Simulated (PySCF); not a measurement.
diphosphane (H₄P₂), singlet, geometry from GFN2-xTB. Base run: DF-R2SCAN/aug-cc-pVTZ run with PySCF.

Input for PySCF:
```python
from pyscf import gto, scf, dft
import numpy

mol = gto.M(
    atom='''
P    -0.965396   -0.475135   -0.032796
P     0.965396    0.475135    0.032796
H    -1.490207    0.307609    0.996179
H    -1.462384    0.389462   -1.008694
H     1.462384   -0.389462    1.008694
H     1.490207   -0.307609   -0.996179
''',
    basis='aug-cc-pvtz',
    charge=0,
    spin=0,
    verbose=4,
)
print('smallest overlap eigenvalue', numpy.linalg.eigvalsh(mol.intor('int1e_ovlp'))[0])

mf = dft.RKS(mol)
mf.xc = 'r2scan'
mf = mf.density_fit(auxbasis='def2-universal-jkfit')
mf.kernel()
```

The base run was repeated with changes; each row names its change, and settings that it needs were set with it.

| change | ΔE vs base (µEh) | basis functions | orbitals kept | dipole (D) | SCF cycles | outcome |
|---|---|---|---|---|---|---|
| base | 0.0 | 192 | 192 | 0.00 | 8 | converged |
| cart = on | -2371 | 218 | 218 | 0.00 | 8 | converged |
| remove_linear_dep_ threshold = 1e-2 | - | 192 | - | - | 50 | not converged |
| remove_linear_dep_ threshold = 1e-4 | 0.0 | 192 | 192 | 0.00 | 8 | converged |
| remove_linear_dep_ threshold = 1e-3 | - | 192 | - | - | 50 | not converged |
| remove_linear_dep_ threshold = 1e-8 | 0.0 | 192 | 192 | 0.00 | 8 | converged |
| remove_linear_dep_ threshold = 1e-6 | 0.0 | 192 | 192 | 0.00 | 8 | converged |
| remove_linear_dep_ threshold = 1e-5 | 0.0 | 192 | 192 | 0.00 | 8 | converged |
